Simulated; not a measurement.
Values are calculated unless marked as measured or tabulated.
Charge is removed step by step from the 2s down level of Cm82+, starting from [He] 2s(up 1, down 1) 2p6 3s2 3p2. Code: a radial shooting solver on a logarithmic mesh with Libxc functionals. Model: scalar-relativistic Kohn-Sham, PBE, spin-polarised, spherical densities, finite nucleus; open shells are filled with parallel spins first (spin-orbit coupling, left out, can overturn this in heavy ions); Fermi nuclear charge, rms radius 5.8153 fm.

| removed (e) | E - E(0) (eV) | eigenvalue (eV) | E minus straight line (eV) |
|---|---|---|---|
| 0 | 0.000 | -32219 | 0.000 |
| 0.125 | 4027.2 | -32272 | -23.151 |
| 0.25 | 8060.9 | -32324 | -39.670 |
| 0.375 | 12101.3 | -32377 | -49.565 |
| 0.5 | 16148.4 | -32429 | -52.844 |
| 0.625 | 20202 | -32481 | -49.517 |
| 0.75 | 24262 | -32533 | -39.593 |
| 0.875 | 28329 | -32586 | -23.083 |
| 1 | 32402 | -32638 | 0.000 |

Removing the whole electron costs 32402 eV by Delta-SCF, against 32219 eV from minus the eigenvalue at the starting occupation. Slater's transition state (half an electron removed) gives 32429 eV. Integrating minus the eigenvalue over the occupation (Janak's theorem) gives 32429 eV. In this scalar-relativistic scheme the density is built from large components alone, so the theorem holds only approximately. The mean slope of the eigenvalue, de/dn, is 419 eV per electron.

Run times: 9 timed runs behind this took 0.14 to 0.15 s of wall time each (median 0.15 s), on one thread (processor not recorded).
